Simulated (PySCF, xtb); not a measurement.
C4H7ClSi, SMILES ClC1C[C@@H](C=1)[SiH3].

Harmonic wavenumbers (cm⁻¹) from xtb 6.7.1 with GFN2-xTB at its own minimum, in rising order: 85, 107, 193, 291, 311, 399, 458, 545, 553, 672, 772, 781, 782, 791, 901, 945, 997, 1002, 1041, 1136, 1151, 1177, 1215, 1233, 1452, 1654, 2263, 2274, 2284, 2946, 2992, 3005, 3143.

Q: What does PBE-D3(BJ)/def2-SVP in PySCF give at its own minimum? (Estimate from the structure and the level; the computed values follow.)

A: 82, 136, 189, 286, 314, 395, 456, 564, 616, 679, 815, 871, 880, 899, 911, 914, 929, 959, 1035, 1112, 1114, 1135, 1178, 1229, 1390, 1608, 2154, 2164, 2169, 2973, 2984, 3047, 3158. Paired by order, the mean absolute difference is 40 cm⁻¹ and the zero-point energies are 56.5 and 56.2 kcal/mol.
